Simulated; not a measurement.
Input (CCSD(T)/STO-3G):

Input:
```yaml
crystal:
  periodic: [false, false, false]
  atoms:
    - {symbol: Ge, position_ang: [-0.00000000, -0.00000000, -1.16137475]}
    - {symbol: Br, position_ang: [0.00000000, 0.00000000, 1.06182835]}
basis:
  gaussian:
    orbitals: STO-3G
total_charge: 1
magnetization: {spin_polarized: false}
correlation: {method: ccsd_t, electrons: outside_noble_gas}
```

Output:

```
WARN dft: RAYON_NUM_THREADS=1 ignored (pool sized by the plan → 1); use --threads N
Functional definition: HF
integrals: 0.01 GiB planned
350 factors; integrals over basis functions are off by at most 1.9e-5 eV
mean field: 0.12 GiB planned
mean field evaluation 1: about -125067.3604 eV, gradient 1.8e1 eV
mean field evaluation 2: about -125067.3653 eV, gradient 1.8e1 eV
mean field evaluation 4: about -125069.9991 eV, gradient 1.0e0 eV
mean field evaluation 8: about -125070.0098 eV, gradient 1.8e-6 eV
mean field -125070.00979291 eV, -4596.2380843921 hartree, gradient 2.0e-6 eV, S^2 0.000000; 0 other end points of the search recorded, 0 dependent functions left out
28 core orbitals not correlated, not the lowest: weight in the atoms' cores, before any rotation towards them, 0.963 or more for the frozen orbitals, at most 0.029 for the correlated occupied ones
reference -125070.00979291 eV, -4596.2380843921 hartree; 5, 5 occupied and 3, 3 virtual orbitals, 350 factors
second order -1.23945754 eV of doubles, -0.00000000 eV of singles
coupled cluster: 0.04 GiB planned
cycle   1  -1.34582020 eV  change   -1.1e-1 eV  update   1.1e-1
cycle   2  -1.51211457 eV  change   -1.7e-1 eV  update   3.6e-2
cycle   3  -1.56355255 eV  change   -5.1e-2 eV  update   2.3e-2
cycle   4  -1.56094076 eV  change    2.6e-3 eV  update   3.8e-3
cycle   5  -1.56122030 eV  change   -2.8e-4 eV  update   1.6e-3
cycle   6  -1.56072414 eV  change    5.0e-4 eV  update   2.1e-4
cycle   7  -1.56063016 eV  change    9.4e-5 eV  update   4.7e-5
cycle   8  -1.56064256 eV  change   -1.2e-5 eV  update   1.7e-5
cycle   9  -1.56064379 eV  change   -1.2e-6 eV  update   2.7e-6
perturbative correction -0.14910957 eV, -0.0054796756 hartree
Total energy: -125071.71954627 eV, -4596.3009166691 hartree
```
